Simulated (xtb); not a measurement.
The aim was a geometry optimisation of C3H9GeO3, doublet, with GFN2-xTB (xtb), starting from a GFN2-xTB geometry with atoms displaced at random by about 0.06 Å a coordinate.

Input for xtb:
```
$ xtb mol.xyz --gfn 2 --chrg 0 --uhf 1 --opt --iterations 3 --json

# file mol.xyz
16

C     -0.63593827     2.72878507    -0.43932608
O      0.35761867     1.73761200    -0.01910797
Ge    -0.10298240    -0.04724954     0.53296111
O      1.22304800    -0.88943464    -0.07204146
C      2.59255183    -0.69898994    -0.02692241
O     -1.56553146    -0.54436593    -0.49971690
C     -1.74616661    -1.92898377    -0.78203761
H     -1.55090754     2.27171018    -0.99138785
H     -0.87557132     3.26728567     0.35132190
H     -0.04230722     3.31559371    -1.06968440
H      2.81993208     0.36647034    -0.27956502
H      3.19380877    -0.94250994     0.77999096
H      3.22445837    -1.34209168    -0.77161380
H     -2.47367909    -2.41674127    -0.15832561
H     -2.34564474    -1.83739280    -1.73641409
H     -0.91357349    -2.59017935    -0.99261600
```

Output, abridged:

```
          :  Broyden damping             0.4000000          :
          :  net charge                          0          :
          :  unpaired electrons                  1          :
          ...................................................

 iter      E             dE          RMSdq      gap      omega  full diag
   1    -24.5899036 -0.245899E+02  0.540E+00    4.73       0.0  T
   2    -24.6175962 -0.276925E-01  0.749E+00    6.15       1.0  T
   3    -25.1988701 -0.581274E+00  0.403E+00    6.76       1.0  T

   *** convergence criteria cannot be satisfied within 3 iterations ***

         #    Occupation            Energy/Eh            Energy/eV
      -------------------------------------------------------------
         1        2.0000           -0.7027784             -19.1236
       ...           ...                  ...                  ...
        16        2.0000           -0.4698881             -12.7863
        17        2.0000           -0.4415305             -12.0147
        18        2.0000           -0.4369982             -11.8913
        19        2.0000           -0.4266083             -11.6086
        20        2.0000           -0.4185425             -11.3891
ERROR STOP

Error termination. Backtrace:
        21        2.0000           -0.4081541             -11.1064
        22        1.0000           -0.3297872              -8.9740 (HOMO)
        23                         -0.0814446              -2.2162 (LUMO)
        24                         -0.0603838              -1.6431
        25                         -0.0354558              -0.9648
        26                          0.0263337               0.7166
        27                          0.0404173               1.0998
       ...                                ...                  ...
        42                          0.8391840              22.8354
      -------------------------------------------------------------
                  HL-Gap            0.2483427 Eh            6.7577 eV
             Fermi-level           -0.2872933 Eh           -7.8176 eV

########################################################################
[ERROR] Program stopped due to fatal error
-3- Single point calculation terminated
-2- xtb_calculator_singlepoint: Electronic structure method terminated
-1- scf: Self consistent charge iterator did not converge
########################################################################

abnormal termination of xtb
```

### Question
Why isn't this the intended calculation, and what should change?

### Answer
--iterations 3 is too few SCF cycles. The run doesn't converge: `-1- scf: Self consistent charge iterator did not converge`. Mend: leave the default.
```diff
-$ xtb mol.xyz --gfn 2 --chrg 0 --uhf 1 --opt --iterations 3 --json
+$ xtb mol.xyz --gfn 2 --chrg 0 --uhf 1 --opt --json
```
The mended run converges to -25.15867 Eh at the optimised geometry.
